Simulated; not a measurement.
Competing steps

Reactants: CH₈OSi₂ ([CH3][SiH]([OH])[SiH3]) (brackets give SMILES or just the links). Saddle points were found for several chosen steps; others may exist. Gas-phase electronic energies, without zero-point energy, by CCSD(T) at an estimated basis limit (MP2 extrapolated from triple and quadruple zeta, plus CCSD(T) − MP2 in triple zeta); the program, def2-TZVPP and QZVPP, frozen cores, on PBE0-D4/def2-TZVP structures. Extrapolation: Hartree–Fock as exp(−7.88 √X), correlation as X^−2.97. No counterpoise correction.

Rank the steps by the energy of their saddle points, lowest first, and give each saddle's height above the lowest. (An estimate is asked for; the value comes from the calculation.)
A. 1,2-elimination, to Si₂H₄O ([O][SiH][SiH3]) + CH₄ (breaks or loosens C–Si, H–O; forms C–H)
B. 1,2-elimination, to CH₆Si₂ ([CH2][SiH][SiH3]) + H₂O (breaks or loosens C–H, O–Si; forms H–O)

Computed: A (0.000 eV), B (0.153 eV). Heights count from the lowest.

The lowest of these saddles lies at 2.999 eV relative to the reactant.

Does the lowest of these saddles lead to the lowest end structure (the products still in contact)? (Judge from chemistry; the calculation decides.)

The calculation gives: Yes. Relative to the reactant, the ends lie at 1.736 (Si₂H₄O ([O][SiH][SiH3]) + CH₄); 2.923 (CH₆Si₂ ([CH2][SiH][SiH3]) + H₂O) eV.

The T1 diagnostic stays at or below 0.018.

For scale, one of the runs: CCSD(T)/def2-TZVPP, 258 basis functions, launched by `dft run in.yaml --threads 4 --pin off --events-out ev --progress --plain --max-ram 9574MiB`. Time: 120 s of wall clock on 4 CPU threads of an Arm Neoverse V2; the host was shared. Peak host memory: 5.6 GiB.
